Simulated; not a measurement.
Reaction (cleavage of the Al–B bond): `O[BH][AlH2]` + `[CH2]1[NH][AlH]1` → `[AlH2][N]1[CH2][AlH]1` + `BO`

Program: an electronic-structure code. Geometries: PBE0-D4/def2-TZVP. ΔE: electronic, gas phase. CBS: MP2 limit from def2 TZ/QZ plus the TZ coupled-cluster correction, frozen cores. This one scheme is used for every species. Functionals use def2-TZVPP. One conformer a species, not always the lowest.

`O[BH][AlH2]`:

Cartesian coordinates in Å:
```
O 0.225 -0.568 -1.615
B 0.275 -0.656 -0.261
Al -0.413 1.000 0.920
H 0.552 -1.353 -2.067
H 0.711 -1.682 0.214
H 0.574 2.163 1.386
H -1.924 1.097 1.424
```

`[CH2]1[NH][AlH]1`:

```xyz
7

C    -0.813    0.159    0.175
N     0.343    0.289   -0.783
Al    0.910   -0.574    0.593
H    -1.176    1.098    0.601
H    -1.647   -0.454   -0.178
H     0.236    0.763   -1.662
H     2.147   -1.281    1.254
```

`[AlH2][N]1[CH2][AlH]1`:

Z-matrix (Å, degrees):
```
C
N 1 1.532
Al 1 1.898 2 60.5
H 1 1.090 2 114.4 3 115.6
H 1 1.090 2 114.3 3 -115.6
Al 2 1.768 1 131.5 3 180.0
H 3 1.569 1 165.9 2 180.0
H 6 1.587 2 117.3 1 -180.0
H 6 1.589 2 120.3 1 -0.0
```

`BO`:

Z-matrix (Å, degrees):
```
B
O 1 1.348
H 1 1.196 2 116.8
H 1 1.202 2 120.7 3 -180.0
H 2 0.961 1 113.5 3 180.0
```

CCSD(T)/CBS gives -36.1 kcal/mol.

**Question.** Another level gave -34.5 kcal/mol. Which?
A. BLYP/def2-TZVPP
B. CAM-B3LYP/def2-TZVPP
C. MP2/def2-TZVPP
D. LC-ωPBE/def2-TZVPP

**Answer.** A. BLYP -34.5, LC-ωPBE -33.2, CAM-B3LYP -35.7, MP2/def2-TZVPP -39.4 kcal/mol.

Largest T1 diagnostic among the species: 0.015.

The D4 term adds −1.0 kcal/mol with B3LYP and −0.6 kcal/mol with PBE0; it sums over pairs of atoms, weighted by their polarisabilities, and B3LYP, whose exchange is more repulsive, gets the larger term. From BLYP to BHLYP (50 % exact exchange), in def2-TZVPP and without D4, ΔE moves by −1.9 kcal/mol. Leaving LDA and LC-ωPBE aside and taking each functional with its dispersion term where it has one, the values, not all of them listed here, spread over 5.0 kcal/mol, from BHLYP-D4 to PBE-D4.

B3LYP here is the variant with VWN-RPA as its local correlation; programs differ in this.

CCSD(T)/CBS has its own doubt, a few kJ/mol and more with outer-core shells, so smaller differences from it don't rank the levels.

Wall-clock times of runs on species here (5 to 9 atoms): BHLYP-D4/def2-TZVPP single point (4 runs), 0.66 to 3.7 s each; PBE-D4/def2-TZVPP single point (4 runs), 0.7 to 3.1 s each; PBE0-D4/def2-TZVPP single point (4 runs), 0.65 to 3.7 s each; CCSD(T)/def2-TZVPP single point (4 runs), 2.5 to 62 s each; PBE0-D4/def2-TZVP relaxation (4 runs), 3.9 to 30 s each; PBE0-D4/def2-TZVP vibrational analysis (4 runs), 13 s to 2.3 min each. They ran on 2 threads of AMD EPYC 9R45 or Arm Neoverse V2 (where recorded). Some hosts were shared, and the program was a development build.
